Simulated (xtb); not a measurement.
A run for xtb: GFN2-xTB on CH7BO (SMILES BC.O), a point of a bond scan (R = 1.443 Å).

```
$ xtb mol.xyz --gfn 2 --sp --chrg 0 --uhf 0
10

B      0.67230456    -0.24457985    -0.23167680
H      1.44707016    -1.12630727     0.60837653
H      1.32603407     0.52453290    -0.89494853
C     -0.64248602    -0.83071409    -0.90081973
H     -1.27088099    -0.07313833    -1.38419895
H     -1.26912320    -1.39563636    -0.20494978
H     -0.34904936    -1.52575781    -1.69518252
O      0.04800893     0.85380800     1.02715023
H     -0.45284351     1.56013533     0.59703885
H      0.80724234     1.26593675     1.45997373
```

The log:

```
[...]
           -------------------------------------------------
          |                Calculation Setup                |
           -------------------------------------------------



molecular fragmentation (1/2 indicates fragments):
1111111222
# atoms in fragment 1/2:     7     3
 fragment masses (1/2) :       27.86       18.02
CMA distance (Bohr)    :   4.195
constraining FC (au)   :  0.0500

           -------------------------------------------------
          |                 G F N 2 - x T B                 |
           -------------------------------------------------

        Reference                      10.1021/acs.jctc.8b01176
      * Hamiltonian:
        H0-scaling (s, p, d)           1.850000    2.230000    2.230000
        zeta-weighting                 0.500000
      * Dispersion:
        s8                             2.700000
        a1                             0.520000
        a2                             5.000000
        s9                             5.000000
      * Repulsion:
        kExp                           1.500000    1.000000
        rExp                           1.000000
      * Coulomb:
        alpha                          2.000000
        third order                    shell-resolved
        anisotropic                    true
        a3                             3.000000
        a5                             4.000000
        cn-shift                       1.200000
        cn-exp                         4.000000
        max-rad                        5.000000


          ...................................................
          :                      SETUP                      :
          :.................................................:
          :  # basis functions                  19          :
          :  # atomic orbitals                  19          :
          :  # shells                           13          :
          :  # electrons                        20          :
          :  max. iterations                   250          :
          :  Hamiltonian                  GFN2-xTB          :
          :  restarted?                      false          :
          :  GBSA solvation                  false          :
          :  PC potential                    false          :
          :  electronic temp.          300.0000000     K    :
          :  accuracy                    1.0000000          :
          :  -> integral cutoff          0.2500000E+02      :
          :  -> integral neglect         0.1000000E-07      :
          :  -> SCF convergence          0.1000000E-05 Eh   :
          :  -> wf. convergence          0.1000000E-03 e    :
          :  Broyden damping             0.4000000          :
          :  net charge                          0          :
          :  unpaired electrons                  0          :
          ...................................................

 iter      E             dE          RMSdq      gap      omega  full diag
   1    -10.9052095 -0.109052E+02  0.692E+00    9.57       0.0  T
   2    -11.0456952 -0.140486E+00  0.495E+00    7.46       1.0  T
   3    -11.0601598 -0.144646E-01  0.265E+00    7.87       1.0  T
   4    -11.0640017 -0.384186E-02  0.112E+00    7.24       1.0  T
   5    -11.0689692 -0.496751E-02  0.640E-01    7.73       1.0  T
   6    -11.0738901 -0.492088E-02  0.905E-02    7.53       1.0  T
   7    -11.0739119 -0.217981E-04  0.160E-02    7.54       2.0  T
   8    -11.0739113  0.520374E-06  0.121E-02    7.55       2.6  T
   9    -11.0739128 -0.151227E-05  0.143E-03    7.54      22.1  T
  10    -11.0739128 -0.175528E-08  0.514E-04    7.54      61.5  T
  11    -11.0739128  0.483897E-09  0.272E-04    7.54     116.2  T

   *** convergence criteria satisfied after 11 iterations ***

         #    Occupation            Energy/Eh            Energy/eV
      -------------------------------------------------------------
         1        2.0000           -0.7347457             -19.9934
       ...           ...                  ...                  ...
         4        2.0000           -0.5409453             -14.7199
         5        2.0000           -0.5317231             -14.4689
         6        2.0000           -0.4426889             -12.0462
         7        2.0000           -0.4363058             -11.8725
         8        2.0000           -0.4217919             -11.4775
         9        2.0000           -0.3816705             -10.3858
        10        2.0000           -0.3712467             -10.1021 (HOMO)
        11                         -0.0940061              -2.5580 (LUMO)
        12                          0.0324051               0.8818
        13                          0.0757973               2.0625
        14                          0.1934045               5.2628
        15                          0.2027092               5.5160
       ...                                ...                  ...
        19                          0.3608768               9.8200
      -------------------------------------------------------------
                  HL-Gap            0.2772405 Eh            7.5441 eV
             Fermi-level           -0.2326264 Eh           -6.3301 eV

 SCC (total)                   0 d,  0 h,  0 min,  0.017 sec
 SCC setup                      ...        0 min,  0.000 sec (  1.770%)
 Dispersion                     ...        0 min,  0.000 sec (  0.362%)
 classical contributions        ...        0 min,  0.000 sec (  0.132%)
 integral evaluation            ...        0 min,  0.001 sec (  3.614%)
 iterations                     ...        0 min,  0.014 sec ( 84.553%)
 molecular gradient             ...        0 min,  0.001 sec (  8.771%)
 printout                       ...        0 min,  0.000 sec (  0.703%)

         :::::::::::::::::::::::::::::::::::::::::::::::::::::
         ::                     SUMMARY                     ::
         :::::::::::::::::::::::::::::::::::::::::::::::::::::
         :: total energy             -10.971763349969 Eh    ::
         :: gradient norm              0.067192689005 Eh/a0 ::
         :: HOMO-LUMO gap              7.544098428361 eV    ::
         ::.................................................::
         :: SCC energy               -11.073911077014 Eh    ::
         :: -> isotropic ES            0.049847238957 Eh    ::
         :: -> anisotropic ES          0.013583440372 Eh    ::
         :: -> anisotropic XC          0.003059169465 Eh    ::
         :: -> dispersion             -0.003929281604 Eh    ::
         :: repulsion energy           0.102147727046 Eh    ::
         :: add. restraining           0.000000000000 Eh    ::
         :: total charge              -0.000000000000 e     ::
         :::::::::::::::::::::::::::::::::::::::::::::::::::::

           -------------------------------------------------
          |                Property Printout                |
           -------------------------------------------------

    * Orbital Energies and Occupations

         #    Occupation            Energy/Eh            Energy/eV
      -------------------------------------------------------------
         1        2.0000           -0.7347457             -19.9934
         2        2.0000           -0.6239300             -16.9780
         3        2.0000           -0.5817411             -15.8300
         4        2.0000           -0.5409453             -14.7199
         5        2.0000           -0.5317231             -14.4689
         6        2.0000           -0.4426889             -12.0462
         7        2.0000           -0.4363058             -11.8725
         8        2.0000           -0.4217919             -11.4775
         9        2.0000           -0.3816705             -10.3858
Note: The following floating-point exceptions are signalling: IEEE_UNDERFLOW_FLAG IEEE_DENORMAL
normal termination of xtb
        10        2.0000           -0.3712467             -10.1021 (HOMO)
        11                         -0.0940061              -2.5580 (LUMO)
        12                          0.0324051               0.8818
        13                          0.0757973               2.0625
        14                          0.1934045               5.2628
        15                          0.2027092               5.5160
        16                          0.2303047               6.2669
        17                          0.2435279               6.6267
        18                          0.2869789               7.8091
        19                          0.3608768               9.8200
      -------------------------------------------------------------
                  HL-Gap            0.2772405 Eh            7.5441 eV
             Fermi-level           -0.2326264 Eh           -6.3301 eV

     #   Z          covCN         q      C6AA      α(0)
     1   5 B        2.865     0.239    17.693     7.022
     2   1 H        0.506    -0.195    15.687     6.748
     3   1 H        0.922    -0.153     7.824     4.374
     4   6 C        3.670    -0.178    24.264     7.062
     5   1 H        0.924     0.003     2.999     2.708
     6   1 H        0.924     0.016     2.795     2.614
     7   1 H        0.924     0.021     2.720     2.579
     8   8 O        2.147    -0.403    20.859     6.168
     9   1 H        0.805     0.325     0.650     1.266
    10   1 H        0.805     0.325     0.651     1.268

 Mol. C6AA /au·bohr⁶  :        729.659372
 Mol. C8AA /au·bohr⁸  :      14334.362647
 Mol. α(0) /au        :         41.810159


Wiberg/Mayer (AO) data.
largest (>0.10) Wiberg bond orders for each atom

 ---------------------------------------------------------------------------
     #   Z sym  total        # sym  WBO       # sym  WBO       # sym  WBO
 ---------------------------------------------------------------------------
     1   5 B    3.360 --     4 C    1.007     3 H    0.959     2 H    0.935
                             8 O    0.429
     2   1 H    0.962 --     1 B    0.935
     3   1 H    0.977 --     1 B    0.959
     4   6 C    3.967 --     1 B    1.007     6 H    0.987     5 H    0.984
                             7 H    0.976
     5   1 H    1.000 --     4 C    0.984
     6   1 H    1.000 --     4 C    0.987
     7   1 H    1.000 --     4 C    0.976
     8   8 O    2.221 --    10 H    0.888     9 H    0.886     1 B    0.429
     9   1 H    0.894 --     8 O    0.886
    10   1 H    0.895 --     8 O    0.888
 ---------------------------------------------------------------------------

Topologies differ in total number of bonds
Writing topology from bond orders to xtbtopo.mol

molecular dipole:
                 x           y           z       tot (Debye)
 q only:       -0.276       1.415       0.631
   full:       -0.420       1.744       0.730       4.921
molecular quadrupole (traceless):
                xx          xy          yy          xz          yz          zz
 q only:       -2.653       1.084       2.870       0.893       3.716      -0.218
  q+dip:       -3.164       1.740       3.848       2.365       3.252      -0.684
   full:       -3.371       1.488       3.929       2.019       4.419      -0.558


           -------------------------------------------------
          | TOTAL ENERGY              -10.971763349969 Eh   |
          | GRADIENT NORM               0.067192689005 Eh/α |
          | HOMO-LUMO GAP               7.544098428361 eV   |
           -------------------------------------------------

------------------------------------------------------------------------
------------------------------------------------------------------------
 total:
 SCF:
```

The run finished.

Cost: very roughly 0.13 core-seconds.
